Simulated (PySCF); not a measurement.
HCl$_{4}$Si$_{2}$, charge +1, singlet, at a GFN2-xTB geometry (a state made from the parent by changing its charge).

Here is a job for PySCF.
```python
from pyscf import gto, scf, mcscf, mp
import numpy

mol = gto.M(
    atom='''
Cl    1.88143990   -2.02007277   -0.39352026
Si    1.05641258   -0.25016683   -0.20056535
Cl    2.30046162    1.22281118    0.15883577
Si   -1.34139074   -0.00876887   -0.35851142
Cl   -2.11916911   -0.88681829    1.24606770
Cl   -1.72982048    1.93848480   -0.45675251
H    -1.66980816   -0.69978417   -1.60164724
''',
    basis='sto-3g',
    charge=1,
    verbose=4,
)

mf = scf.RHF(mol)
mf.kernel()
mc = mcscf.CASSCF(mf, 5, 4)
mc.fix_spin_(ss=0.0)
noons, natorbs = mcscf.addons.make_natural_orbitals(mp.MP2(mf).run())
mc.kernel(natorbs)
occ = numpy.linalg.eigvalsh(mc.fcisolver.make_rdm1(mc.ci, mc.ncas, mc.nelecas))[::-1]
ss = mc.fcisolver.spin_square(mc.ci, mc.ncas, mc.nelecas)[0]
print('natural occupations', occ.round(4), ' <S^2>', round(ss, 4))
```

Task: Predict the nuclear repulsion energy from CASSCF(4,5)/STO-3G run with PySCF.

Result: 674.8476 Eh

Task: Estimate the SCF-reference HOMO-LUMO gap that CASSCF(4,5)/STO-3G returns for this input.

Result: 11.81 eV

Task: Estimate the SCF-reference Mulliken (on the basis functions themselves) charges in atom order that CASSCF(4,5)/STO-3G returns for this input.

Result: Cl1 -0.16, Si2 0.93, Cl3 -0.15, Si4 0.88, Cl5 -0.23, Cl6 -0.23, H7 -0.03
